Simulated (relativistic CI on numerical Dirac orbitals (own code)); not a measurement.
# Calculated levels, Sg⁸⁰⁺

These numbers are calculated, not measured: Dirac-Coulomb-Breit CI, orbitals from a KLI potential per configuration, model QED (radiative potential, 1s self-energy scaled to tabulated hydrogen-like ionisation energies), unscaled Slater integrals (own radial code, finite nucleus).

Configurations in the expansion (outside the closed core [Ne]): 3s2.3p6.3d8, 3s2.3p5.3d9, 3s2.3p4.3d10, 3s.3p6.3d9, 3p6.3d10, 3s.3p5.3d10, 3s2.3p6.3d7.4s, 3s2.3p6.3d7.4p, 3s2.3p4.3d9.4s, 3s2.3p6.3d7.4d, 3s2.3p5.3d8.4s, 3s2.3p6.3d7.4f, 3s2.3p4.3d9.4p, 3s2.3p6.3d6.4s2, 3s2.3p5.3d8.4p, 3s2.3p4.3d9.4d, 3s2.3p6.3d6.4s.4p, 3s.3p5.3d9.4s, 3s2.3p5.3d8.4d, 3s2.3p6.3d6.4s.4d, 3s2.3p6.3d7.5s, 3s2.3p6.3d6.4p2, 3s2.3p5.3d7.4s2, 3s2.3p5.3d8.4f, 3s.3p5.3d9.4p, 3s.3p6.3d8.4s, 3s2.3p6.3d7.5p, 3s2.3p6.3d6.4p.4d, 3s.3p5.3d9.4d, 3s2.3p6.3d7.5d, 3s2.3p5.3d7.4s.4p, 3s2.3p6.3d7.5f, 3s2.3p6.3d7.5g, 3p6.3d9.4s, 3s.3p6.3d8.4p, 3s2.3p4.3d8.4s2. Levels of other configurations are missing.

The lowest level is 3s2.3p6.3d8 3F_4, with 82 % of that term; Hund's rules for 3s2.3p6.3d8 give 3F with J = 4, in agreement.

```
No.   Configuration  Term  J  E (10³ cm⁻¹)    %  Next component (%)  Lifetime (s)
  1     3s2.3p6.3d8    3F  4           0.0   82               18 1G              
  2     3s2.3p6.3d8    1D  2         123.8   48               44 3P      6.51e+00
  3     3s2.3p6.3d8    1S  0         405.7   57               43 3P      2.56e-02
  4     3s2.3p6.3d8    3F  3        2974.9  100                          1.69e-09
  5     3s2.3p6.3d8    3P  2        3102.2   51               27 3F      2.98e-09
  6     3s2.3p6.3d8    1G  4        3147.2   82               18 3F      6.76e-09
  7     3s2.3p6.3d8    3P  1        3182.2  100                          2.29e-09
  8     3s2.3p6.3d8    3F  2        6041.8   65               29 1D      1.15e-09
  9     3s2.3p6.3d8    3P  0        6366.7   57               43 1S      1.04e-09
 10     3s2.3p5.3d9   3F°  4        7767.8  100                          4.33e-13
 11     3s2.3p5.3d9   1D°  2        7900.1   49              41 3P°      1.93e-13
 12     3s2.3p5.3d9   3D°  3        8105.4   74              23 1F°      9.83e-14
 13     3s2.3p5.3d9   1P°  1        8253.2   58              33 3P°      1.35e-13
 14     3s2.3p5.3d9   3D°  2       10932.5   54              18 3F°      1.44e-13
 15     3s2.3p5.3d9   3P°  0       11046.0  100                          1.53e-13
 16     3s2.3p5.3d9   3F°  3       11048.1   54              42 1F°      1.45e-13
 17     3s2.3p5.3d9   3P°  1       11051.4   51              41 3D°      1.41e-13
 18    3s2.3p4.3d10    3P  2       15946.8   67               33 1D      7.04e-14
 19    3s2.3p4.3d10    1S  0       16220.3   66               34 3P      6.71e-14
 20     3s2.3p5.3d9   3P°  2       24241.6   48              36 3D°      8.16e-15
 21     3s2.3p5.3d9   3F°  3       24314.3   42              35 1F°      7.78e-15
 22     3s2.3p5.3d9   3F°  2       27003.0   74              20 1D°      1.68e-14
 23     3s2.3p5.3d9   3D°  1       27458.9   49              34 1P°      6.86e-15
 24      3s.3p6.3d9    3D  3       27649.0  100                          7.22e-15
 25      3s.3p6.3d9    1D  2       27816.9   55               44 3D      7.29e-15
 26  3s2.3p6.3d7.4s    5F  5       30141.5   52               41 3G      2.13e-11
 27  3s2.3p6.3d7.4s    3F  4       30191.0   42               23 1G      4.54e-12
 28  3s2.3p6.3d7.4s    3P  2       30336.2   51               18 3D      8.54e-12
 29  3s2.3p6.3d7.4s    1P  1       30356.0   32               31 3D      5.37e-12
 30  3s2.3p6.3d7.4s    3D  3       30439.6   53               21 5P      5.37e-12
 31  3s2.3p6.3d7.4s    1D  2       30469.3   32               22 3D      3.39e-12
 32      3s.3p6.3d9    3D  1       30671.3  100                          7.41e-15
 33      3s.3p6.3d9    3D  2       30736.8   55               42 1D      8.58e-15
 34  3s2.3p6.3d7.4p   3F°  4       31605.6   34              27 5D°      7.88e-12
 35  3s2.3p6.3d7.4p   3G°  5       31622.8   36              17 3H°      9.63e-12
 36  3s2.3p6.3d7.4p   3P°  1       31790.6   30              22 3D°      7.30e-12
 37  3s2.3p6.3d7.4p   3D°  2       31797.4   29              24 3F°      9.58e-12
 38  3s2.3p6.3d7.4p   3P°  2       31897.5   29              27 3D°      5.53e-12
 39  3s2.3p6.3d7.4p   3F°  3       31907.7   27              23 3D°      6.90e-12
 40    3s2.3p4.3d10    3P  1       32143.8  100                          7.35e-15
 41    3s2.3p4.3d10    1D  2       32318.2   65               31 3P      6.19e-15
 42  3s2.3p6.3d7.4s    5F  4       33145.5   72               11 1G      1.50e-11
 43  3s2.3p6.3d7.4s    3F  3       33178.3   45               33 5F      5.80e-12
 44  3s2.3p6.3d7.4s    5F  5       33209.8   41               27 3H      1.34e-11
 45  3s2.3p6.3d7.4s    3F  4       33245.2   40               37 3H      5.19e-12
```

Energies count from the lowest computed level; ° marks odd parity; lifetimes are radiative, by E1, M1, E2, M2 decay to levels of this space only.

The mean weight of the leading LS term, summed over parents, in these 45 levels is 59 %, and that of the leading jj configuration (from the same eigenvectors) 100 %, so jj coupling describes them better and the LS labels are nominal.

At this charge energies of transitions that change n are usually good to better than 1 %, and those within a shell (Δn = 0) to a few per cent.

LS names give the leading component of a level, which can be under half, so a name can repeat, a term be missing and a line seem to break the LS rules.

Timing: the run behind this took 14 s on one thread (processor not recorded).
